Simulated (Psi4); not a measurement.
C$_{2}$H$_{5}$N, charge -1, doublet, at a GFN2-xTB geometry (a state made from the parent by changing its charge; the spin is typed, not shown lowest) (a gas-phase anion, which may not be bound at this level). Base run: HF/STO-3G (Psi4 1.11).

Geometry (Å):
```xyz
8

C      1.0693    -0.3596     0.0209
N     -0.0546     0.3678     0.4585
C     -1.1561     0.2427    -0.3629
H      1.5810     0.0693    -0.8881
H      1.8334    -0.3777     0.8176
H      0.8624    -1.4319    -0.2579
H     -1.2846    -0.7011    -0.9426
H     -2.0896     0.5676     0.1141
```
Charge -1, spin multiplicity 2.
Orbitals are unrestricted.
All else is at Psi4's defaults (density fitting).
Base energy -131.17886 Eh.

Variants of this job, named by their change:

| change | ΔE vs base (kcal/mol) | <S^2> | SCF cycles |
|---|---|---|---|
| base | 0.000 | 0.756 | 12 |
| charge = 0; multiplicity = 3 | -88.9 | 2.012 | 16 |
| charge = -1; multiplicity = 4 | 280.2 | 3.767 | 24 |
| charge = 0; multiplicity = 3; reference = restricted open-shell | -86.6 | - | 13 |
| reference = restricted open-shell | ? | - | 10 |
| charge = -1; multiplicity = 6; reference = restricted open-shell | ? | - | 31 |
| charge = -1; multiplicity = 4; reference = restricted open-shell | 288.4 | - | 22 |
| charge = 0; multiplicity = 1 | -114.9 | 0.000 | 10 |
| charge = 1; multiplicity = 2 | 47.55 | 0.792 | 17 |
| charge = -2; multiplicity = 1 | 386.1 | 0.000 | 8 |
| charge = -1; multiplicity = 6 | ? | ? | 39 |

Problem. Fill in the missing entries.

Solution. 
- reference = restricted open-shell, ΔE vs base (kcal/mol): 1.15
- charge = -1; multiplicity = 6; reference = restricted open-shell, ΔE vs base (kcal/mol): 627.8
- charge = -1; multiplicity = 6, ΔE vs base (kcal/mol): 625.5
- charge = -1; multiplicity = 6, <S^2>: 8.760

Open shells are given as the SCF converged; they aren't shown to be the lowest states, and a large step between rows can be another state.

All states are at the same geometry, so the differences are vertical. Another spin state of an ion may lie lower. Anions depend strongly on diffuse functions, and one that lies above the neutral species isn't bound at this level. A row whose <S^2> is well above S(S+1) is a mixture of spin states.
